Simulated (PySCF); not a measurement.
Molecular orbitals of AcP

PBEsol at R = 2.528 Å; Ac ANO-RCC-VDZP, P ANO-RCC-VDZP; spin-free X2C with a Gaussian nucleus (PySCF 2.14). State: singlet, about 0.1 electrons in the 5f shell (Mulliken). Only the outer orbitals are listed, counted within each symmetry.

```csv
orbital,occ.,ε (eV),on Ac (%),main shells (%)
17σ,2,-39.94,99,99 Ac s
10π,2,-20.14,100,100 Ac p
10π,2,-20.14,100,100 Ac p
18σ,2,-20.00,93,94 Ac p
19σ,2,-11.07,16,84 P s
20σ,2,-4.18,46,"51 P p, 32 Ac s, 8 Ac d"
11π,2,-4.01,40,"59 P p, 37 Ac d"
11π,2,-4.01,40,"59 P p, 37 Ac d"
21σ,0,-3.20,88,"55 Ac s, 32 Ac d, 10 P p"
5δ,0,-2.16,100,99 Ac d
5δ,0,-2.16,100,99 Ac d
```

Which are the highest filled and the lowest empty level, where do they sit, and how wide is the gap?

Highest filled 11π at -4.01 eV (in %: 59 P p, 37 Ac d); lowest empty 21σ at -3.20 eV (in %: 55 Ac s, 32 Ac d, 10 P p); the gap at PBEsol is 0.81 eV.

* bond order (Mayer): 3.20
* ⟨S²⟩: 0.000
* charge on Ac (Mulliken, basis-dependent): 0.31
* charge on Ac (Löwdin, basis-dependent): -0.08
* dipole moment (positive dipole means Ac(−)P(+)): -6.49 D

These are scalar-relativistic numbers at best; spin–orbit coupling would shift them, the dissociation energy most.
